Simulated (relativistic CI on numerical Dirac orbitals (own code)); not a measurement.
**Bk XXXVI: sensitivity of the levels to the model**

Base calculation: Dirac-Coulomb-Breit CI, KLI orbitals optimised for each configuration, QED by a radiative potential, unscaled Slater integrals.

CI space (outside the closed core [Kr] 4d10): 4f¹⁴5s², 4f¹⁴5s5p, 4f¹⁴5s5d, 4f¹⁴5s5f, 4f¹³5s²5p, 4f¹⁴5p5d, 4f¹⁴5s5g, 4f¹³5s²5d, 4f¹⁴5p², 4f¹³5p³, 4f¹³5p²5d, 4f¹⁴5d², 4f¹³5p5d², 4f¹³5d³, 4f¹⁴5f², 4f¹³5p5f², 4f¹³5d5f². Double excitations out of closed p, d and f shells are left out; levels of such configurations are missing from the list, as are those of other unlisted configurations, and high levels can miss mixing partners.

Variants: (1) QED terms removed. Shifts of the energy above 4f¹⁴5s² ¹S0, in eV, for the lowest level and the first level of each name with at least 55 % of one term (blank where a level changes its place among those of its configuration and J or its character, or is not in the variant):

| Level | Base | Δ(1) |
| --- | --- | --- |
| 4f¹⁴5s² ¹S0 | 0.000 | 0.000 |
| 4f¹⁴5s5p ³P°0 | 69.854 | +0.975 |
| 4f¹⁴5s5p ³P°1 | 75.572 | +0.976 |
| 4f¹⁴5p² ³P0 | 158.882 | +1.957 |
| 4f¹⁴5s5p ³P°2 | 174.238 | +0.955 |
| 4f¹⁴5s5p ¹P°1 | 186.065 | +0.958 |
| 4f¹⁴5p² ³P1 | 257.841 | +1.943 |
| 4f¹⁴5p² ¹D2 | 259.035 | +1.917 |
| 4f¹³5s²5p ³D3 | 277.549 | -0.312 |
| 4f¹³5s²5p ³G3 | 293.343 | -0.367 |
| 4f¹⁴5s5d ³D1 | 300.981 | +1.192 |
| 4f¹⁴5s5d ³D2 | 303.851 | +1.186 |
| 4f¹⁴5s5d ³D3 | 320.119 | +1.150 |
| 4f¹⁴5s5d ¹D2 | 325.385 | +1.192 |
| 4f¹⁴5p² ³P2 | 364.586 | +1.897 |
| 4f¹⁴5p² ¹S0 | 369.637 | +1.922 |
| 4f¹⁴5p5d ³F°2 | 375.046 | +2.178 |
| 4f¹³5s²5p ³G5 | 381.713 | -0.328 |
| 4f¹³5s²5p ³F4 | 385.154 | -0.328 |
| 4f¹³5s²5p ³D1 | 396.153 | -0.382 |
| 4f¹⁴5s5f ³F°2 | 470.034 | +1.215 |
| 4f¹⁴5s5f ³F°4 | 473.895 | +1.213 |

At this charge energies of transitions that change n are usually good to better than 1 %, and those within a shell (Δn = 0) to a few per cent.

Ionisation energy from the two ground configurations alone: base 1350.3 eV; QED terms removed 1351.44 eV. The NIST ASD value (theoretical) is 1360 eV.

LS names give the leading component of a level, which can be under half, so a name can repeat, a term be missing and a line seem to break the LS rules.

Of two timed runs behind this, the shorter needed 3 s of wall time and the longer 3.8 s, on one thread of Intel Xeon Platinum 8488C (Sapphire Rapids). The hosts were shared with other jobs.
